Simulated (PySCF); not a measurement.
How the electrostatic solvation energy scales with the dielectric constant

System: H2BCl2N (SMILES NB(Cl)Cl), singlet, geometry from GFN2-xTB. Level: PySCF with HF/6-31G. Sums are taken with unrounded values, so a last digit can differ.

IEF-PCM at a fixed geometry gives E(solvent) - E(gas) = -5.75 kcal/mol in dimethylsulfoxide (ε = 46.826). Other solvents: acetonitrile (ε = 35.688), 2-propanol (ε = 19.264), tetrahydrofuran (ε = 7.4257).

Task: Estimate the other solvents by scaling with f(ε) = (ε - 1)/(2ε + 1) (Onsager, for a dipole).

Result: f = 0.4842 for dimethylsulfoxide; each estimate is -5.75 × f(ε)/0.4842.
| solvent | f(ε) | estimate (kcal/mol) | IEF-PCM run (kcal/mol) |
|---|---|---|---|
| acetonitrile | 0.4793 | -5.69 | -5.69 |
| 2-propanol | 0.4621 | -5.48 | -5.47 |
| tetrahydrofuran | 0.4054 | -4.81 | -4.78 |
The scaling leaves out higher multipoles, the cavity's shape and the solute's polarisation. Cavity and dispersion terms are in neither column.
